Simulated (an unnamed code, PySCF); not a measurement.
Acid–base and redox partners of c1ccsc1. Isolated molecules, 0 K electronic values unless said otherwise. One relaxed conformer stands for each flexible species; it need not be the lowest. Strings in code marks are SMILES.

Quantity: electronic energy of isomers of C4H5S (charge +1) relative to `C1=CSC[CH+]1`, in kcal/mol. The restricted reference of `C1=CS[CH+]C1`, `C1=CSC[CH+]1` and `c1cc[sH+]c1` is unstable towards unrestricted orbitals.

Level 1: frozen-core MP2/cc-pVTZ // B3LYP-D3(BJ)/def2-TZVP (unnamed code)
Level 2: B3LYP/6-311+G** // B3LYP-D3(BJ)/def2-TZVP (PySCF)
Level 3: PBE/6-31G* // B3LYP-D3(BJ)/def2-TZVP (PySCF)
Level 4: SVWN5/6-31G* // B3LYP-D3(BJ)/def2-TZVP (PySCF)

```csv
species,level 2,level 3,level 4
`c1cc[sH+]c1` (not the most basic site),25.3,28.5,28.1
`C1=CS[CH+]C1` (not the most basic site),10.2,10.1,9.22
```

Problem. What does level 1 give for each?

Solution. 
- `c1cc[sH+]c1` (not the most basic site): 20.5
- `C1=CS[CH+]C1` (not the most basic site): 8.17
